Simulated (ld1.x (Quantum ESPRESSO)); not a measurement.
**How hard is this As (Z = 33) TM potential?**

| Quantity | Value |
| --- | --- |
| Element | As |
| Generator | ld1.x (Quantum ESPRESSO) 7.5 |
| Type | norm-conserving Troullier–Martins (Kleinman–Bylander form) |
| Functional | LDA (PZ) |
| Relativity | fully relativistic |
| Frozen core | [Ar] |
| Valence charge | 15 |
| Reference configuration | 3d10 4s1.75 4p3.25 |
| Partial waves | 4s (bound): rc 1.45 bohr; 4p (bound): rc 1.75 bohr; 3d (bound): rc 1.20 bohr |
| Local potential | the d channel |
| Core correction | none |

Open shells are filled in proportion to 2j + 1 (rel_dist='average').

The pseudo-atom Hamiltonian at the reference potential is diagonalised in spherical Bessel functions j_l(qr) that vanish at 20 bohr, with q² up to the cutoff. All-electron valence levels (Ry): 4s -1.0972, 4p1/2 -0.4193, 4p3/2 -0.3982, 3d3/2 -3.0674, 3d5/2 -3.0137.

How do the lowest levels (Ry) of each channel move with the cutoff, and are there ghosts?

```tsv
cutoff (Ry)	s #1	s #2	s #3	p1/2 #1	p1/2 #2	p1/2 #3	p3/2 #1	p3/2 #2	p3/2 #3	d3/2 #1	d3/2 #2	d5/2 #1	f #1	Σ f·Δε (mRy)
8	-1.1124	-0.0651	0.0512	-0.4148	0.0278	0.1184	-0.3940	0.0288	0.1202	0.0603	0.1285	0.0603	0.1140	30994.8
18	-6.4963	-1.0852	-0.0350	-0.4177	0.0277	0.1182	-0.3969	0.0287	0.1200	0.0575	0.1173	0.0575	0.1140	30951.0
35	-18.0955	-1.0939	-0.0352	-0.4199	0.0275	0.1168	-0.4045	-0.3298	0.0289	0.0449	0.0930	0.0449	0.1140	30820.0
55	-24.8129	-1.0969	-0.0352	-4.3994	-0.4193	0.0278	-5.0909	-0.3982	0.0287	-0.3939	0.0662	-0.3939	0.1140	26412.2
90	-27.9129	-1.0972	-0.0354	-8.4115	-0.4193	0.0278	-9.0465	-0.3982	0.0287	-2.1658	0.0633	-2.1658	0.1140	8692.7
140	-28.3932	-1.0972	-0.0355	-9.7848	-0.4193	0.0278	-10.3733	-0.3982	0.0287	-2.9771	0.0628	-2.9771	0.1140	579.3
230	-28.3999	-1.0972	-0.0355	-9.8547	-0.4193	0.0278	-10.4386	-0.3982	0.0287	-3.0344	0.0628	-3.0344	0.1140	6.8
400	-28.4020	-1.0972	-0.0355	-9.8568	-0.4193	0.0278	-10.4406	-0.3982	0.0287	-3.0351	0.0628	-3.0351	0.1140	0.0
```

Result: ghost states, extra bound levels that the all-electron valence spectrum of the same l lacks: s at -386.4 eV, p3/2 at -142.1 eV, p1/2 at -134.1 eV (a true bound ghost makes a file unfit for plane-wave use); 10 mRy is reached at 200 Ry and 1 mRy at over 300 Ry.

Note: ghost states, extra bound levels that the all-electron valence spectrum of the same l lacks: s at -386.4 eV, p3/2 at -142.1 eV, p1/2 at -134.1 eV. A true bound ghost makes a file unfit for plane-wave use. The potential misses its own reference levels by up to 0.4 eV. Its largest configuration-test error is -386 meV.

Timing: the run behind this took 3.5 s of wall time on one thread (processor not recorded).
